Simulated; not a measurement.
Gas-phase electronic energies from the program, PBE0-D4/def2-TZVP geometries. CBS: MP2 limit from def2 TZ/QZ plus the TZ coupled-cluster correction, frozen cores. This one scheme is used for every species. Functionals use def2-TZVPP. Each species was taken in one conformer, which may not be the lowest.

Reaction (formal hydrolysis of the Si–N bond): `C=N[Si](N)(N)F` + H₂O → `C=N[Si](N)(O)F` + NH₃

`C=N[Si](N)(N)F`:

```xyz
12

C    -1.257   -1.833    0.333
N    -0.332   -1.218   -0.257
Si    0.113    0.431    0.051
N     0.065    1.186   -1.458
N     1.632    0.667    0.765
F    -0.906    1.029    1.141
H    -1.902   -1.385    1.105
H    -1.466   -2.883    0.093
H     0.297    2.156   -1.584
H    -0.468    0.806   -2.220
H     1.749    0.612    1.762
H     2.474    0.429    0.268
```

H₂O:

Z-matrix (Å, degrees):
```
O
H 1 0.960
H 1 0.960 2 105.1
```

`C=N[Si](N)(O)F`:

```xyz
11

C    -1.705   -0.429    1.295
N    -1.142    0.266    0.412
Si    0.308   -0.128   -0.426
N     1.543    1.020   -0.249
O    -0.157   -0.301   -1.974
F     0.946   -1.485    0.133
H    -2.619   -0.068    1.782
H    -1.342   -1.410    1.634
H     1.372    1.995   -0.431
H     2.253    0.889    0.452
H     0.542   -0.348   -2.627
```

NH₃:

```xyz
4

N     0.151   -0.227   -0.071
H     0.074   -0.124    0.934
H     0.566    0.625   -0.426
H    -0.791   -0.274   -0.438
```

```
             level  ΔE (kJ/mol)  difference from CCSD(T)/CBS
            PBE-D4        -40.4                          0.2
           ωB97X-V        -43.0                         -2.4
           ωB97M-V        -42.6                         -2.0
            B2PLYP        -45.5                         -4.9
            r2SCAN        -45.8                         -5.2
    MP2/def2-TZVPP        -42.3                         -1.7
CCSD(T)/def2-TZVPP        -43.6                         -3.0
    MP2/def2-QZVPP        -40.6                          0.0
SCS-MP2/def2-QZVPP        -42.7                         -2.1
     MP2/CBS(def2)        -39.3                          1.3
       CCSD(T)/CBS        -40.6                            0
```

Largest T1 diagnostic among the species: 0.012.

In def2-TZVPP, CCSD(T) changes the Hartree–Fock value by +6.2 kJ/mol (the triples alone add +0.6 kJ/mol) and MP2 changes it by +7.5 kJ/mol. The D4 term adds +3.2 kJ/mol with B3LYP and +1.8 kJ/mol with PBE0; it sums over pairs of atoms, weighted by their polarisabilities, and B3LYP, whose exchange is more repulsive, gets the larger term.

B3LYP here is the variant with VWN-RPA as its local correlation; programs differ in this.

CCSD(T)/CBS has its own doubt, a few kJ/mol and more with outer-core shells, so smaller differences from it don't rank the levels.

Wall-clock times of runs on species here (3 to 12 atoms): B97M-V/def2-TZVPP single point (2 runs), 0.55 to 1.2 s each on 2 threads; PBE-D4/def2-TZVPP single point (4 runs), 0.25 to 2.5 s each on 2 to 4 threads; wB97X-V/def2-TZVPP single point (4 runs), 0.5 to 7.5 s each on 2 to 4 threads; CCSD(T)/def2-QZVPP single point (2 runs), 1.4 to 10 s each on 2 threads; MP2/def2-QZVPP single point (2 runs), 22 to 24 s each on 4 threads; CCSD(T)/def2-TZVPP single point (4 runs), 0.3 s to 4.3 min each on 2 to 4 threads. They ran on various AMD EPYC, Arm Neoverse and Intel Xeon processors (where recorded). Some hosts were shared with other jobs. The program was a development build.
